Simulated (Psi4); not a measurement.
Input for Psi4:
```
memory 2 GB

molecule mol {
0 2
  F     1.332635   -1.345087   -0.099566
  C     0.893425   -0.103234   -0.222958
  F     1.694971    0.761642    0.376912
  C    -0.594255    0.119169   -0.075004
  F    -1.032315   -0.089740    1.181801
  F    -0.918852    1.369233   -0.395500
  F    -1.275887   -0.706672   -0.865007
}

set basis 6-31g
set reference uks

energy('tpss')
print_variables()
```

What is the computed nuclear repulsion energy (TPSS/6-31G (Psi4))?

343.0512 Eh

Predict the dipole moment from TPSS/6-31G.

0.52 D

Give the total energy at the level TPSS/6-31G.

-575.2466 Eh

What is the computed number of basis functions (TPSS/6-31G)?

63

Predict the <S^2> from TPSS/6-31G.

0.752

These values belong to the state on which the SCF converged, which isn't shown to be the lowest.
